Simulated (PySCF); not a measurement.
Finite-field polarisability of Te⁺ (tellurium, charge +1)

[Kr] 4d10 5s2 5p3, high-spin 4S determinant. Computed with PySCF 2.14 in aug-cc-pVTZ-PP with ECP28MDF (6s5p4d2f, 55 functions), with scalar relativity through the core potential. Frozen: 4s2 4p6 4d10. Energy changes in a uniform field (μhartree):

| axis | F (au) | HF | MP2 | CCSD | CCSD(T) |
| --- | --- | --- | --- | --- | --- |
| x | 0.003 | -100.805 | -100.089 | -100.148 | -100.180 |
| x | 0.006 | -403.325 | -400.465 | -400.701 | -400.829 |

Q: Derive α along x at CCSD(T) from the two fields.

A: With ΔE = −αF²/2 − γF⁴/24, α = −(16 ΔE(F) − ΔE(2F))/(6F²) = 22.26 bohr³.

Q: And the mean polarisability at each level?

A: HF 22.40, MP2 22.24, CCSD 22.25, CCSD(T) 22.26 bohr³.
